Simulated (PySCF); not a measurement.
C8H14Pt, charge +1, doublet, at a GFN2-xTB geometry (such geometries of metal compounds can be far from the true shape) (the multiplicity is a formal guess) (core potentials on Pt); DF-PBE0/def2-SV(P) in PySCF.

PySCF was given this input:
```python
from pyscf import gto, scf, dft

mol = gto.M(
    atom='''
Pt    0.22678641    0.12614378    0.01315738
C    -1.25928380   -1.61338976    0.44484247
C    -1.26072526   -1.36201003   -0.98669972
C    -1.77516051   -0.08395167   -1.19422429
C    -2.09115487    0.47757868    0.08683748
C    -1.78414682   -0.48464469    1.08584790
H    -1.03086238   -2.56207329    0.90570929
H    -1.03933133   -2.09680393   -1.74454302
H    -2.01082404    0.36498451   -2.14564058
H    -2.59787905    1.41673710    0.25037397
H    -2.02186196   -0.39990571    2.13358929
C     1.10496902    1.14968287    1.55503629
H     0.99199387    0.57025820    2.47381922
H     0.49555513    2.06090968    1.62240179
H     2.15114736    1.42047763    1.43119934
C     1.28579692    1.22492097   -1.34903145
H     0.68047238    2.13444880   -1.46129972
H     1.30052780    0.68210483   -2.29731169
H     2.30329973    1.49832142   -1.07810365
C     1.88619646   -1.11716102    0.10983573
H     1.81643405   -1.76610109   -0.76683042
H     1.78697877   -1.70148338    1.02704082
H     2.84606283   -0.60724141    0.10865281
''',
    basis='def2-sv(p)',
    ecp={'Pt': 'def2-sv(p)'},
    charge=1,
    spin=1,
    verbose=4,
)

mf = dft.UKS(mol)
mf.xc = 'pbe0'
mf = mf.density_fit(auxbasis='def2-universal-jkfit')
mf.kernel()
```

Output, abridged:

```
PySCF version 2.14.0

[INPUT] verbose = 4
[INPUT] num. atoms = 23
[INPUT] num. electrons = 79
[INPUT] charge = 1
[INPUT] spin (= nelec alpha-beta = 2S) = 1
[INPUT] symmetry False subgroup None
[INPUT] Mole.unit = angstrom
[INPUT] Symbol           X                Y                Z      unit          X                Y                Z       unit  Magmom
[INPUT]  1 Pt     0.226786410000   0.126143780000   0.013157380000 AA    0.428564203673   0.238377196517   0.024863844717 Bohr   0.0
[INPUT]  2 C     -1.259283800000  -1.613389760000   0.444842470000 AA   -2.379701495102  -3.048864778578   0.840630436875 Bohr   0.0
[INPUT]  3 C     -1.260725260000  -1.362010030000  -0.986699720000 AA   -2.382425459721  -2.573825935611  -1.864592237985 Bohr   0.0
[INPUT]  4 C     -1.775160510000  -0.083951670000  -1.194224290000 AA   -3.354567191043  -0.158645664000  -2.256756839403 Bohr   0.0
[INPUT]  5 C     -2.091154870000   0.477578680000   0.086837480000 AA   -3.951709988350   0.902492908131   0.164099054547 Bohr   0.0
[INPUT]  6 C     -1.784146820000  -0.484644690000   1.085847900000 AA   -3.371548855814  -0.915845731825   2.051955143934 Bohr   0.0
[INPUT]  7 H     -1.030862380000  -2.562073290000   0.905709290000 AA   -1.948047570317  -4.841616829163   1.711542506574 Bohr   0.0
[INPUT]  8 H     -1.039331330000  -2.096803930000  -1.744543020000 AA   -1.964051566380  -3.962385164612  -3.296708520322 Bohr   0.0
[INPUT]  9 H     -2.010824040000   0.364984510000  -2.145640580000 AA   -3.799906720291   0.689720763609  -4.054673057953 Bohr   0.0
[INPUT] 10 H     -2.597879050000   1.416737100000   0.250373970000 AA   -4.909279909245   2.677245109511   0.473138232020 Bohr   0.0
[INPUT] 11 H     -2.021861960000  -0.399905710000   2.133589290000 AA   -3.820765366076  -0.755712267550   4.031899420405 Bohr   0.0
[INPUT] 12 C      1.104969020000   1.149682870000   1.555036290000 AA    2.088088823929   2.172585754404   2.938592701860 Bohr   0.0
[INPUT] 13 H      0.991993870000   0.570258200000   2.473819220000 AA    1.874596731547   1.077631818287   4.674840807485 Bohr   0.0
[INPUT] 14 H      0.495555130000   2.060909680000   1.622401790000 AA    0.936463475323   3.894554862665   3.065895047104 Bohr   0.0
[INPUT] 15 H      2.151147360000   1.420477630000   1.431199340000 AA    4.065079363981   2.684313686771   2.704574782258 Bohr   0.0
[INPUT] 16 C      1.285796920000   1.224920970000  -1.349031450000 AA    2.429804030609   2.314765157537  -2.549299973925 Bohr   0.0
[INPUT] 17 H      0.680472380000   2.134448800000  -1.461299720000 AA    1.285906433531   4.033523658907  -2.761456256704 Bohr   0.0
[INPUT] 18 H      1.300527800000   0.682104830000  -2.297311690000 AA    2.457641359383   1.288991316943  -4.341289916862 Bohr   0.0
[INPUT] 19 H      2.303299730000   1.498321420000  -1.078103650000 AA    4.352605672485   2.831417130369  -2.037320632394 Bohr   0.0
[INPUT] 20 C      1.886196460000  -1.117161020000   0.109835730000 AA    3.564394726524  -2.111128364840   0.207559448392 Bohr   0.0
[INPUT] 21 H      1.816434050000  -1.766101090000  -0.766830420000 AA    3.432562877835  -3.337447368396  -1.449099477785 Bohr   0.0
[INPUT] 22 H      1.786978770000  -1.701483380000   1.027040820000 AA    3.376900465712  -3.215337593699   1.940825868549 Bohr   0.0
[INPUT] 23 H      2.846062830000  -0.607241410000   0.108652810000 AA    5.378279282005  -1.147519956395   0.205324053564 Bohr   0.0

nuclear repulsion = 599.673325357982
number of shells = 87
number of NR pGTOs = 298
number of NR cGTOs = 165
basis = def2-sv(p)
ecp = {'Pt': 'def2-sv(p)'}

******** <class 'pyscf.df.df_jk.DFUKS'> ********
method = DFUKS
initial guess = minao
damping factor = 0
level_shift factor = 0
DIIS = <class 'pyscf.scf.diis.CDIIS'>
diis_start_cycle = 1
diis_space = 8
diis_damp = 0
SCF conv_tol = 1e-09
SCF conv_tol_grad = None
SCF max_cycles = 50
direct_scf = False
number electrons alpha = 40  beta = 39
XC library pyscf.dft.libxc version 7.1.2
    S. Lehtola, C. Steigemann, M. J. T. Oliveira, and M. A. L. Marques,  SoftwareX 7, 1–5 (2018)
XC functionals = pbe0
    C. Adamo and V. Barone,  J. Chem. Phys. 110, 6158 (1999)
    M. Ernzerhof and G. E. Scuseria,  J. Chem. Phys. 110, 5029 (1999)
radial grids:
    Treutler-Ahlrichs [JCP 102, 346 (1995); DOI:10.1063/1.469408] (M4) radial grids

becke partition: Becke, JCP 88, 2547 (1988); DOI:10.1063/1.454033
pruning grids: <function nwchem_prune>
grids dens level: 3
symmetrized grids: False
atomic radii adjust function: <function treutler_atomic_radii_adjust>
small_rho_cutoff = 0
Set gradient conv threshold to 3.16228e-05
tot grids = 274568
******** <class 'pyscf.df.df.DF'> ********
auxbasis = def2-universal-jkfit
init E= -421.064308502906

cycle= 1 E= -430.694828658209  delta_E= -9.63  |g|= 1.29  |ddm|= 7.13
cycle= 2 E= -417.026669207134  delta_E= 13.7  |g|= 4.13  |ddm|= 12.3
cycle= 3 E= -431.495191395198  delta_E= -14.5  |g|= 0.478  |ddm|= 12.1
cycle= 4 E= -431.590210191425  delta_E= -0.095  |g|= 0.294  |ddm|= 1.04
cycle= 5 E= -431.634859338432  delta_E= -0.0446  |g|= 0.0722  |ddm|= 0.506
cycle= 6 E= -431.636678635282  delta_E= -0.00182  |g|= 0.0345  |ddm|= 0.132
cycle= 7 E= -431.637400798992  delta_E= -0.000722  |g|= 0.0138  |ddm|= 0.0794
cycle= 8 E= -431.637495857254  delta_E= -9.51e-05  |g|= 0.00691  |ddm|= 0.0222
cycle= 9 E= -431.637524934171  delta_E= -2.91e-05  |g|= 0.00318  |ddm|= 0.0143
cycle= 10 E= -431.63753242917  delta_E= -7.49e-06  |g|= 0.000622  |ddm|= 0.00729
cycle= 11 E= -431.637532801392  delta_E= -3.72e-07  |g|= 0.000432  |ddm|= 0.00191
cycle= 12 E= -431.637532987398  delta_E= -1.86e-07  |g|= 0.00016  |ddm|= 0.00108
cycle= 13 E= -431.637533044966  delta_E= -5.76e-08  |g|= 0.00011  |ddm|= 0.000812
cycle= 14 E= -431.63753306465  delta_E= -1.97e-08  |g|= 6.67e-05  |ddm|= 0.000431
cycle= 15 E= -431.637533072729  delta_E= -8.08e-09  |g|= 3.11e-05  |ddm|= 0.000267
cycle= 16 E= -431.63753307596  delta_E= -3.23e-09  |g|= 2.19e-05  |ddm|= 0.000162
cycle= 17 E= -431.637533079083  delta_E= -3.12e-09  |g|= 1.31e-05  |ddm|= 0.000209
cycle= 18 E= -431.637533080369  delta_E= -1.29e-09  |g|= 1.61e-05  |ddm|= 0.000148
cycle= 19 E= -431.637533081205  delta_E= -8.35e-10  |g|= 4.75e-06  |ddm|= 0.000162
Extra cycle  E= -431.637533081226  delta_E= -2.09e-11  |g|= 6.91e-06  |ddm|= 2.34e-05
converged SCF energy = -431.637533081226  <S^2> = 0.76094415  2S+1 = 2.0109144
```
